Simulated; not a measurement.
Reactions of CH8SeSi2, SMILES `C[SiH]([SiH3])[SeH]`.

Gas-phase electronic energies from the program, PBE0-D4/def2-TZVP geometries. CBS: MP2 limit from def2 TZ/QZ plus the TZ coupled-cluster correction, frozen cores. This one scheme is used for every species. DFT in def2-TZVPP. Elements past krypton have def2 core potentials. For Ge, In, Se, Sn outer-core shells are correlated without core-valence functions, which leaves a few kJ/mol of doubt a bond. Scalar relativity is left out up to krypton. One conformer a species, not always the lowest. Close contacts that the SMILES don't draw, and that count in the energies: H···Al 1.96 Å in `C[SiH]([SiH3])[S][AlH2]`.

| reaction | PBE0-D4 (eV) | CCSD/CBS(def2) (eV) | MP2/CBS(def2) (eV) | PBE-D4 (eV) | CCSD(T)/CBS(def2) (eV) |
| --- | --- | --- | --- | --- | --- |
| `C[SiH]([SiH3])[SeH]` + `F[CH2][SnH3]` → `C[SiH]([SiH3])CF` + `[SeH][SnH3]` | -0.30 | -0.32 | -0.27 | -0.28 | -0.30 |
| `C[SiH]([SiH3])[SeH]` + `N=C=C(O)F` → `N=C=C(F)[SeH]` + `C[SiH](O)[SiH3]` | -0.41 | -0.54 | -0.61 | -0.43 | -0.54 |
| `C[SiH]([SiH3])[SeH]` + `[F][InH][SH]` → `C[SiH](S)[SeH]` + `[F][InH][SiH3]` | -0.01 | -0.02 | -0.06 | -0.01 | -0.01 |
| `C[SiH]([SiH3])[SeH]` + `CB(F)BCl` → `CB([SiH3])BCl` + `C[SiH](F)[SeH]` | 0.12 | 0.04 | 0.02 | 0.12 | 0.05 |
| `C[SiH]([SiH3])[SeH]` + `C=C=CN=C` → `C=C=C[SeH]` + `C=N[SiH](C)[SiH3]` | 0.45 | 0.37 | 0.37 | 0.45 | 0.38 |
| `C[SiH]([SiH3])[SeH]` + `[F][AlH][GeH3]` → `C[SiH](F)[SeH]` + `[SiH3][AlH][GeH3]` | 0.42 | 0.43 | 0.51 | 0.44 | 0.45 |
| `C[SiH]([SiH3])[SeH]` + `C[O][Al]([OH])[F]` → `[OH][Al]([F])[SeH]` + `CO[SiH](C)[SiH3]` | -0.07 | -0.09 | -0.05 | -0.06 | -0.08 |
| `C[SiH]([SiH3])[SeH]` + `F[SiH2][S][AlH2]` → `C[SiH]([SiH3])[S][AlH2]` + `F[SiH2][SeH]` | -0.05 | 0.05 | 0.00 | -0.07 | 0.01 |
| `C[SiH]([SiH3])[SeH]` + `[SiH3][SiH2]CS` → `C[SiH]([SiH3])[SiH3]` + `SC[SiH2][SeH]` | 0.00 | 0.01 | 0.00 | 0.01 | 0.01 |
| `C[SiH]([SiH3])[SeH]` + `O=COCO` → `O[SiH]([SiH3])[SeH]` + `CCOC=O` | -1.02 | -1.15 | -1.18 | -1.01 | -1.13 |

Largest T1 diagnostic: 0.016, for `[F][InH][SiH3]`.

Wall times of runs on species here (5 to 15 atoms): PBE-D4/def2-TZVPP single point (30 runs), 1.1 to 12 s each on 2 to 4 threads, plus one NVIDIA H100 GPU for one of the runs; PBE0-D4/def2-TZVP vibrational analysis (19 runs), 37 s to 7.1 min each on 2 to 4 threads. They ran on various AMD EPYC, Arm Neoverse and Intel Xeon processors (where recorded). Some hosts and some GPUs were shared with other jobs. The program was a development build.
